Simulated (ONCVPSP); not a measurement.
**Hg: ONCV pseudisation with LDA (Perdew-Wang 92), fully relativistic reference atom.**

```json
{"Element": "Hg (Z = 80)", "Generator": "ONCVPSP 4.0.1", "Type": "optimised norm-conserving Vanderbilt (ONCV)", "Functional": "LDA (Perdew-Wang 92)", "Relativity": "fully relativistic", "Frozen core": "[Xe] 4f14 5d10", "Valence charge": "2", "Reference configuration": "6s2", "Partial waves": "6s: rc 1.75 bohr, ncon 4, nbas 7, qcut 3.9 1/bohr, 2 projectors, debl 3.2 Ha; p scattering state at 0.23 Ha: rc 1.40 bohr, ncon 5, nbas 10, qcut 5.5 1/bohr, 1 projector; d scattering state at 0.16 Ha: rc 1.55 bohr, ncon 5, nbas 9, qcut 6.9 1/bohr, 2 projectors, debl 3.2 Ha", "Local potential": "polynomial inside 1.00 bohr (lpopt 5, dvloc0 -1 Ha)", "Core correction": "none"}
```

Open shells are filled in proportion to 2j + 1.

All-electron outer shells of the reference configuration (LDA (PZ), scalar-relativistic, ld1.x):

| shell | level (eV) | outermost node (bohr) | outermost maximum (bohr) |
| --- | --- | --- | --- |
| 5d | -10.07 | 0.55 | 1.17 |
| 6s | -7.13 | 1.08 | 2.21 |

Problem. Does the generator finish with these settings?

Solution. No. ONCVPSP 4.0.1 stopped with "optimize: ERROR ps0norm > uunorm, code will stop": the continuity conditions at rc already need more norm inside rc than the all-electron wave has, so norm conservation cannot be met. It happened in the s channel.

The ONCVPSP run behind this lasted 0.42 s of wall time on one thread (processor not recorded).
